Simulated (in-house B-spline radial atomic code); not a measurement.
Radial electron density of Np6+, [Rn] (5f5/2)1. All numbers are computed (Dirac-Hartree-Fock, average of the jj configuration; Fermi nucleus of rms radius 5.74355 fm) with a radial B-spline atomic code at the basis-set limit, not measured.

Columns: r (bohr), 4πr²n(r) (electrons per bohr), bar.

```
0.000267    3.766 #
0.000332    5.219 #
0.000412    7.157 ##
0.000512    9.764 ##
0.000636    13.22 ###
0.000791    17.79 ####
0.000982    23.69 ######
 0.00122    31.26 ########
 0.00152    40.93 ##########
 0.00188    52.38 #############
 0.00234    66.38 ################
 0.00291     82.3 ####################
 0.00361    99.24 ########################
 0.00449    116.3 ############################
 0.00557      131 ################################
 0.00692    141.3 ###################################
  0.0086    145.1 ###################################
  0.0107    141.9 ###################################
  0.0133    134.1 #################################
  0.0165    127.5 ###############################
  0.0205    129.4 ################################
  0.0255      144 ###################################
  0.0316    165.4 ########################################
  0.0393      180 ############################################
  0.0488    174.6 ###########################################
  0.0606      155 ######################################
  0.0753    145.9 ####################################
  0.0936    161.6 #######################################
   0.116    175.9 ###########################################
   0.144    155.1 ######################################
   0.179    116.9 #############################
   0.223      111 ###########################
   0.277      127 ###############################
   0.344    111.9 ###########################
   0.428    70.12 #################
   0.531    45.66 ###########
    0.66    39.54 ##########
    0.82    30.41 #######
    1.02    18.92 #####
    1.27    12.53 ###
    1.57    8.583 ##
    1.95      4.3 #
    2.43    1.277 
    3.01   0.2124 
    3.74  0.01633 
    4.65 0.0004953 
    5.78 4.802e-06
```

On this grid the curve has 4 maxima, near 0.0086, 0.0393, 0.116, 0.277 bohr.

The 6p1/2 radial function P(r) = rR(r), positive near the nucleus, with its small component Q(r) (sign convention: Q ≈ (P' + κP/r)/2c):

```
r (bohr)         P           Q
0.000215  0.002961     0.00826
0.000332  0.004537     0.01141
0.000512   0.00672     0.01558
0.000791  0.009906      0.0211
 0.00122    0.0147     0.02817
 0.00188   0.02216     0.03693
 0.00291   0.03422     0.04721
 0.00449   0.05343     0.05766
 0.00692   0.08319     0.06555
  0.0107    0.1256      0.0659
  0.0165    0.1723     0.05211
  0.0255     0.191      0.0205
  0.0393    0.1164    -0.01901
  0.0606  -0.08944    -0.03814
  0.0936   -0.2653    -0.01311
   0.144  -0.05783     0.02375
   0.223    0.3581     0.01265
   0.344   0.04796    -0.01748
   0.531   -0.5556   -0.005591
    0.82   0.07391     0.01212
    1.27    0.9668    0.004771
    1.95    0.6703   -0.001617
    3.01    0.1273  -0.0006978
    4.65  0.004489  -3.226e-05
```

Time and hardware: the calculation behind this took 1.8 s (wall time) on one thread (processor not recorded).
